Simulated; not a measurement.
One change: `[OH][AlH][CH2]N[SiH3]` becomes `NCN[SiH3]`.

PBE0-D4/def2-TZVP geometries, multiplicity 1. Each molecule was computed in one conformer, which needn't be the lowest.

| property | `[OH][AlH][CH2]N[SiH3]` |
| --- | --- |
| HOMO–LUMO gap (PBE0/def2-TZVPP) / eV | 6.34 |
| LUMO energy (ωB97M-V/def2-TZVPP) / eV | 1.08 |
| HOMO energy (PBE0/def2-TZVPP) / eV | -6.98 |
| LUMO energy (PBE0/def2-TZVPP) / eV | -0.64 |
| HOMO–LUMO gap (ωB97M-V/def2-TZVPP) / eV | 10.36 |
| size of the dipole moment (B3LYP/def2-TZVPP) / D | 3.18 |

Task: What does the change do to each property? (Estimate.)

Result: the program gave:
| property | `NCN[SiH3]` | shift |
| --- | --- | --- |
| HOMO–LUMO gap (PBE0/def2-TZVPP) / eV | 7.34 | 1.00 |
| LUMO energy (ωB97M-V/def2-TZVPP) / eV | 2.09 | 1.01 |
| HOMO energy (PBE0/def2-TZVPP) / eV | -6.79 | 0.19 |
| LUMO energy (PBE0/def2-TZVPP) / eV | 0.55 | 1.19 |
| HOMO–LUMO gap (ωB97M-V/def2-TZVPP) / eV | 11.23 | 0.87 |
| size of the dipole moment (B3LYP/def2-TZVPP) / D | 1.27 | -1.91 |

With PBE0 the HOMO rises by 0.19 eV and the LUMO rises by 1.19 eV, so the gap widens by about 1.00 eV. PBE moves the HOMO by 0.24 eV and ωB97M-V by 0.14 eV. Dipoles are sizes alone; their direction can turn.

B3LYP here is the variant with VWN-RPA as its local correlation; programs differ in this.

Positive LUMOs are unbound, so they and the gaps depend on the basis.

Wall times of runs on species here (12 to 13 atoms): PBE0-D4/def2-TZVPP single point (2 runs), 2.4 to 4.6 s each; wB97M-V/def2-TZVPP single point (2 runs), 8.5 to 18 s each; PBE0-D4/def2-TZVP relaxation (2 runs), 26 to 68 s each. They ran on 4 threads of Arm Neoverse V1 or Arm Neoverse V2. The hosts were shared, so the times are rough. The program was a development build.
